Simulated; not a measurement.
**From O to Se: the atomisation energy (no zero-point term)**

One atom is swapped for its congeners: C2H8O2Si `CO[SiH2]OC`; C2H8OSSi `CO[SiH2]SC`; C2H8OSeSi `CO[SiH2][Se]C`. All are singlets with charge 0.

Shapes, held fixed at every level: PBE0-D4/def2-TZVP. Flexible molecules stand in one conformer, not always the lowest. Programs: an electronic-structure code. Values in eV.

Q: How should the atomisation energy change along the series?

A: At CCSD(T)/def2-TZVPP the atomisation energy falls at every step, from 49.53 to 46.64 eV. Every level shows the same order. Relativity is left out for Se unless named. Correlated rows may include outer-core shells of Se, which these sets cover unevenly. Spin-orbit coupling, which grows down the group, is left out (summed over each molecule's free atoms 0.05, 0.06, 0.15 eV).

| level | C2H8O2Si | C2H8OSSi | C2H8OSeSi |
| --- | --- | --- | --- |
| r2SCAN-D4/def2-TZVPP | 50.71 | 48.73 | 47.82 |
| PBE0-D4/def2-TZVPP | 50.42 | 48.54 | 47.62 |
| wB97X-V/def2-TZVPP | 50.84 | 48.84 | 47.91 |
| B2PLYP/def2-TZVPP | 50.21 | 48.03 | 47.18 |
| MP2/def2-TZVPP | 50.21 | 47.94 | 47.11 |
| CCSD/def2-TZVPP | 48.90 | 46.79 | 46.01 |
| CCSD(T)/def2-TZVPP | 49.53 | 47.42 | 46.64 |

Cost: 15 timed runs behind this (inputs of 13 atoms) needed 2.3 s to 2.5 min of wall time each (median 6.5 s), on 2 to 4 threads of AMD EPYC 7R13 or Intel Xeon Platinum 8259CL, plus one NVIDIA H100 GPU for 10 of the runs. The hosts and some GPUs were shared, so the times are rough. The program was a development build.
